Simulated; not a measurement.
All-electron atom: Rn+ in [Hg] 6p5.

Method: scalar-relativistic Kohn-Sham, LDA (Slater exchange, VWN5 correlation), spin-polarised, spherical densities, point nucleus; open shells are filled with parallel spins first (spin-orbit coupling, left out, can overturn this in heavy ions); hard spherical wall at 1.5 bohr; computed with a radial shooting solver on a logarithmic mesh with Libxc functionals.

Energy parts (eV):
| part | energy |
|---|---|
| total | -638517.00 |
| kinetic | 742745.44 |
| electron-nucleus | -1625638.81 |
| Hartree | 255773.01 |
| exchange-correlation | -11396.64 |

Orbitals (lengths in bohr, moments of r in powers of bohr; r(max) is where P^2 peaks):
orbital,occ.,eigenvalue (eV),r(max),<r^2>
1s up,1,-98379.96,0.009123,0.0003151
1s down,1,-98379.66,0.009123,0.0003151
2s up,1,-17766.26,0.05343,0.004754
2s down,1,-17766.08,0.05343,0.004754
2p up,3,-15035.23,0.04492,0.004124
2p down,3,-15034.98,0.04492,0.004124
3s up,1,-4231.129,0.1509,0.03055
3s down,1,-4230.925,0.1509,0.03055
3p up,3,-3459.791,0.1521,0.03207
3p down,3,-3459.570,0.1521,0.03207
3d up,5,-2719.788,0.1240,0.02662
3d down,5,-2719.577,0.1240,0.02662
4s up,1,-891.5557,0.3384,0.1453
4s down,1,-891.2568,0.3384,0.1453
4p up,3,-640.8707,0.3593,0.1687
4p down,3,-640.5561,0.3593,0.1686
4d up,5,-365.4904,0.3647,0.1896
4d down,5,-365.1547,0.3647,0.1895
4f up,7,-65.2693,0.3252,0.2139
4f down,7,-64.9167,0.3252,0.2138
5s up,1,-79.3121,0.7407,0.6560
5s down,1,-78.7781,0.7409,0.6559
5p up,3,-5.9961,0.8232,0.7570
5p down,3,-5.4703,0.8233,0.7567
5d up,5,85.6605,0.9166,0.8527
5d down,5,86.2041,0.9161,0.8523
5f up,0,191.8053,1.003,0.9134
5f down,0,192.3847,1.002,0.9128
6s up,1,228.7098,1.155,0.9838
6s down,1,229.5604,1.155,0.9834
6p up,3,300.9937,1.184,0.9595
6p down,2,301.8644,1.183,0.9594
6d up,0,393.7227,1.208,0.9164
6d down,0,394.5650,1.208,0.9167
7s up,0,695.2293,1.287,0.9242
7s down,0,695.8237,1.287,0.9244

The highest occupied level is 6p down at 301.86 eV. The configuration is held as typed, so some empty levels lie below it. Spin moment in Bohr magnetons: 1.

Timing: the calculation behind this took 0.41 s of wall time on one thread (processor not recorded).
